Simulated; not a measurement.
Reactions of `CC([SiH3])BF`.

Gas-phase electronic energies from the program, PBE0-D4/def2-TZVP geometries. CCSD(T)/CBS is the MP2 limit (def2-TZVPP, def2-QZVPP) plus CCSD(T) − MP2 in def2-TZVPP, frozen cores. This one scheme is used for every species. Functionals use def2-TZVPP. B3LYP here is the variant with VWN-RPA as its local correlation; programs differ in this. def2 core potentials past Kr. For I, Sn outer-core shells are correlated without core-valence functions, which leaves a few kJ/mol of doubt a bond. Scalar relativity is left out up to krypton. One conformer a species, not always the lowest.

```json
{"reaction": "`CC([SiH3])BF` + `SBCl` → `FBS` + `CC([SiH3])BCl`", "B3LYP-D4 (kJ/mol)": "0", "B2PLYP (kJ/mol)": "1", "ωB97X-V (kJ/mol)": "1", "ωB97M-V (kJ/mol)": "0", "CCSD(T)/CBS(def2) (kJ/mol)": "0"}
{"reaction": "`CC([SiH3])BF` + `F[SiH](F)Cl` → `F[SiH]([SiH3])Cl` + `CC(F)BF`", "B3LYP-D4 (kJ/mol)": "237", "B2PLYP (kJ/mol)": "247", "ωB97X-V (kJ/mol)": "237", "ωB97M-V (kJ/mol)": "250", "CCSD(T)/CBS(def2) (kJ/mol)": "254"}
{"reaction": "`CC([SiH3])BF` + `OCS` → `FBOCS` + `CC[SiH3]`", "B3LYP-D4 (kJ/mol)": "-143", "B2PLYP (kJ/mol)": "-145", "ωB97X-V (kJ/mol)": "-138", "ωB97M-V (kJ/mol)": "-138", "CCSD(T)/CBS(def2) (kJ/mol)": "-137"}
{"reaction": "`CC([SiH3])BF` + `OB[O][SnH3]` → `OBOBF` + `C[CH]([SiH3])[SnH3]`", "B3LYP-D4 (kJ/mol)": "-61", "B2PLYP (kJ/mol)": "-59", "ωB97X-V (kJ/mol)": "-54", "ωB97M-V (kJ/mol)": "-58", "CCSD(T)/CBS(def2) (kJ/mol)": "-61"}
{"reaction": "`CC([SiH3])BF` + `C[NH][ZnH]` → `C[N](C)[ZnH]` + `FBC[SiH3]`", "B3LYP-D4 (kJ/mol)": "11", "B2PLYP (kJ/mol)": "11", "ωB97X-V (kJ/mol)": "13", "ωB97M-V (kJ/mol)": "15", "CCSD(T)/CBS(def2) (kJ/mol)": "16"}
{"reaction": "`CC([SiH3])BF` + `CC(=O)O` → `CC(=O)OBF` + `CC[SiH3]`", "B3LYP-D4 (kJ/mol)": "-99", "B2PLYP (kJ/mol)": "-101", "ωB97X-V (kJ/mol)": "-94", "ωB97M-V (kJ/mol)": "-94", "CCSD(T)/CBS(def2) (kJ/mol)": "-95"}
{"reaction": "`CC([SiH3])BF` + `[SiH3][SiH2]OBCl` → `FBO[SiH2][SiH3]` + `CC([SiH3])BCl`", "B3LYP-D4 (kJ/mol)": "-14", "B2PLYP (kJ/mol)": "-13", "ωB97X-V (kJ/mol)": "-13", "ωB97M-V (kJ/mol)": "-14", "CCSD(T)/CBS(def2) (kJ/mol)": "-15"}
{"reaction": "`CC([SiH3])BF` + HI → `CC([SiH3])I` + `BF`", "B3LYP-D4 (kJ/mol)": "57", "B2PLYP (kJ/mol)": "57", "ωB97X-V (kJ/mol)": "62", "ωB97M-V (kJ/mol)": "64", "CCSD(T)/CBS(def2) (kJ/mol)": "50"}
{"reaction": "`CC([SiH3])BF` + `FB(F)S` → `CSB(F)F` + `FBC[SiH3]`", "B3LYP-D4 (kJ/mol)": "-9", "B2PLYP (kJ/mol)": "-9", "ωB97X-V (kJ/mol)": "-7", "ωB97M-V (kJ/mol)": "-6", "CCSD(T)/CBS(def2) (kJ/mol)": "-6"}
{"reaction": "`CC([SiH3])BF` + `C#CF` → `C#C[SiH3]` + `CC(F)BF`", "B3LYP-D4 (kJ/mol)": "-83", "B2PLYP (kJ/mol)": "-89", "ωB97X-V (kJ/mol)": "-81", "ωB97M-V (kJ/mol)": "-79", "CCSD(T)/CBS(def2) (kJ/mol)": "-86"}
```

Largest T1 diagnostic: 0.015, for `C[NH][ZnH]`.

Wall times of runs on species here (2 to 14 atoms): PBE0-D4/def2-TZVPP single point (27 runs), 0.3 to 6.5 s each on 2 to 4 threads, plus one NVIDIA H100 GPU for one of the runs; B97M-V/def2-TZVPP single point (20 runs), 0.9 to 18 s each on 2 to 4 threads; MP2/def2-QZVPP single point (19 runs), 3.7 to 36 s each on 2 to 4 threads, plus one NVIDIA H100 GPU for one of the runs; CCSD(T)/def2-TZVPP single point (25 runs), 0.8 s to 4.4 min each on 2 to 4 threads, plus one NVIDIA H100 GPU for 3 of the runs. They ran on various AMD EPYC, Arm Neoverse and Intel Xeon processors (where recorded). Some hosts and some GPUs were shared, and the program was a development build.
